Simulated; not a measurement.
`[Cl][SnH]([Cl])[SeH]` + `CS[SiH3]` → `CS[SiH2][SeH]` + `[Cl][SnH2][Cl]`  (formal exchange of groups at the Se–Sn bond)

Computed with an electronic-structure code on PBE0-D4/def2-TZVP structures; ΔE is electronic, products minus reactants. CBS: MP2 limit from def2 TZ/QZ plus the TZ coupled-cluster correction, frozen cores. DFT in def2-TZVPP. B3LYP here is the variant with VWN-RPA as its local correlation; programs differ in this. Elements past krypton have def2 core potentials. For Se, Sn outer-core shells are correlated without core-valence functions, which leaves a few kJ/mol of doubt a bond. Scalar relativity is left out up to krypton. Each species was taken in one conformer, which may not be the lowest.

`[Cl][SnH]([Cl])[SeH]`:

Z-matrix (Å, degrees):
```
Sn
Cl 1 2.312
Se 1 2.502 2 105.2
Cl 1 2.318 2 107.3 3 117.3
H 1 1.699 2 109.4 3 -126.8
H 3 1.471 1 90.6 2 177.4
```

`CS[SiH3]`:

Z-matrix (Å, degrees):
```
C
S 1 1.816
H 1 1.090 2 106.8
H 1 1.090 2 111.1 3 118.6
H 1 1.090 2 111.1 3 -118.6
Si 2 2.124 1 99.1 3 -180.0
H 6 1.483 2 106.4 1 179.9
H 6 1.488 2 111.1 1 60.0
H 6 1.488 2 111.1 1 -60.2
```

`CS[SiH2][SeH]`:

Cartesian coordinates in Å:
```
C -0.939 -1.393 -0.436
S 0.835 -1.413 -0.058
Si 1.100 0.586 0.588
Se 0.533 2.092 -1.041
H -1.171 -2.349 -0.904
H -1.531 -1.288 0.473
H -1.172 -0.586 -1.131
H 0.259 0.921 1.765
H 2.541 0.684 0.918
H -0.455 2.747 -0.175
```

`[Cl][SnH2][Cl]`:

```xyz
5

Cl   -1.470   -1.550   -0.517
Sn    0.204   -0.040    0.014
Cl   -0.836    2.000    0.362
H     1.209    0.116   -1.342
H     0.893   -0.527    1.484
```

```csv
level,ΔE (kJ/mol),difference from CCSD(T)/CBS
r2SCAN-D4,11.1,-3.9
PBE0-D4,9.4,-5.6
B3LYP-D4,15.3,0.3
ωB97X-V,10.3,-4.7
PBE,11.3,-3.7
r2SCAN,11.4,-3.6
PBE0,10.2,-4.8
SCS-MP2/def2-TZVPP,13.6,-1.4
CCSD/def2-TZVPP,11.0,-4.0
CCSD(T)/def2-TZVPP,10.6,-4.4
HF/def2-QZVPP,19.2,4.2
MP2/def2-QZVPP,14.8,-0.2
SCS-MP2/def2-QZVPP,16.1,1.1
HF/CBS(def2),19.4,4.4
MP2/CBS(def2),16.3,1.3
CCSD/CBS(def2),15.4,0.4
CCSD(T)/CBS,15.0,0
```

Largest T1 diagnostic among the species: 0.011.

In def2-TZVPP, CCSD(T) changes the Hartree–Fock value by −7.6 kJ/mol (the triples alone add −0.4 kJ/mol) and MP2 changes it by −6.2 kJ/mol.

CCSD(T)/CBS has its own doubt, a few kJ/mol and more with outer-core shells, so smaller differences from it don't rank the levels.

Wall times of runs on species here (5 to 10 atoms): PBE0-D4/def2-TZVPP single point (4 runs), 1.2 to 4.2 s each; r2SCAN-D4/def2-TZVPP single point (4 runs), 2.2 to 6 s each; wB97X-V/def2-TZVPP single point (4 runs), 3.5 to 9.5 s each; MP2/def2-QZVPP single point (4 runs), 6.5 to 30 s each; PBE0-D4/def2-TZVP vibrational analysis (3 runs), 22 to 88 s each; CCSD(T)/def2-TZVPP single point (4 runs), 11 s to 3.1 min each. They ran on 2 to 4 threads of Arm Neoverse V1 or Arm Neoverse V2 (where recorded). Some hosts were shared, so the times are rough. The program was a development build.
